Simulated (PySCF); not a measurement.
Al(F)3(NH3) (AlF3H3N), SMILES N.[F][Al]([F])[F] (of its parts, which are bonded in the computed structure), neutral, multiplicity 1.

Geometry: B3LYP-D3(BJ)/def2-SVP.

All values below come from TDA-PBE0/def2-SVPD (PySCF).

Vertical excitations; the highest root listed may be one member of a degenerate set. Gas-phase values at a fixed geometry. State labels are in the subgroup Cs.

Computed lowest excited states:
| state | symmetry | energy (eV) | λ (nm) | f | main pairs |
|---|---|---|---|---|---|
| S1 | A" | 8.59 | 144 | 0.000 | HOMO→LUMO 98 % |
| S2 | A' | 8.86 | 140 | 0.166 | HOMO−1→LUMO 98 % |
| S3 | A" | 8.97 | 138 | 0.005 | HOMO−3→LUMO (degenerate set) |
| S4 | A' | 8.97 | 138 | 0.005 | HOMO−2→LUMO (degenerate set) |
| S5 | A" | 9.28 | 134 | 0.035 | HOMO−4→LUMO (degenerate set) |
| S6 | A' | 9.28 | 134 | 0.035 | HOMO−5→LUMO (degenerate set) |
| S7 | A" | 10.12 | 122 | 0.000 | HOMO→LUMO+1 94 % |
| S8 | A" | 10.17 | 122 | 0.008 | HOMO−6→LUMO (degenerate set) |
| S9 | A' | 10.17 | 122 | 0.008 | HOMO−7→LUMO (degenerate set) |
| S10 | A' | 10.29 | 120 | 0.002 | HOMO−8→LUMO 86 % |
| T1 | A" | 8.51 | 146 | 0 | HOMO→LUMO 95 % |
| T2 | A' | 8.55 | 145 | 0 | HOMO−1→LUMO 94 % |
| T3 | A" | 8.86 | 140 | 0 | HOMO−3→LUMO (degenerate set) |
| T4 | A' | 8.86 | 140 | 0 | HOMO−2→LUMO (degenerate set) |
Triplets are in the Tamm–Dancoff approximation.
